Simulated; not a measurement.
Sc3+, 18 electrons, occupied as [He] 2s2 2p5 3s2 3p6 4p1 (not the ground configuration).

All-electron calculation, Dirac Kohn-Sham, PBE, spin-unpolarised, spherical densities, finite nucleus; open shells are shared between the two j in proportion to 2j + 1; Fermi nuclear charge, rms radius 3.5459 fm. Program: a radial shooting solver on a logarithmic mesh with Libxc functionals.

Energy parts (eV):
| part | energy |
|---|---|
| total | -20324.289 |
| kinetic | 20508.549 |
| electron-nucleus | -47341.917 |
| Hartree | 7495.172 |
| exchange-correlation | -986.093 |

Orbitals (lengths in bohr, moments of r in powers of bohr; <r^-3> diverges for s and p1/2):
orbital,occ.,eigenvalue (eV),<1/r>,<r^-3>,<r>,<r^2>
1s1/2,2,-4495.311,20.78,-,0.07300,0.007166
2s1/2,2,-549.7172,4.385,-,0.3377,0.1348
2p1/2,1.66667,-470.6265,4.317,-,0.2988,0.1100
2p3/2,3.33333,-465.7566,4.268,229.9,0.3013,0.1117
3s1/2,2,-100.2736,1.407,-,1.003,1.153
3p1/2,2,-78.2573,1.310,-,1.045,1.274
3p3/2,4,-77.6136,1.300,30.56,1.052,1.289
3d3/2,0,-43.5951,1.092,3.045,1.150,1.613
3d5/2,0,-43.5210,1.090,3.017,1.152,1.618
4s1/2,0,-29.1166,0.5205,-,2.573,7.438
4p1/2,0.333333,-23.6954,0.4656,-,2.857,9.197
4p3/2,0.666667,-23.5949,0.4633,4.783,2.868,9.269

The highest occupied level is 4p3/2 at -23.595 eV. The configuration is held as typed, so some empty levels lie below it. The electron density at the nucleus is 7295 e/bohr^3. Summed over all electrons, <r^2> = 20.09 bohr^2, which gives a Langevin (diamagnetic) susceptibility term of -15.9 x 10^-6 cm^3/mol. The density falls to 0.001 e/bohr^3 at r = 3.91 bohr.

Time and hardware: the calculation behind this took 0.07 s on one thread (processor not recorded).
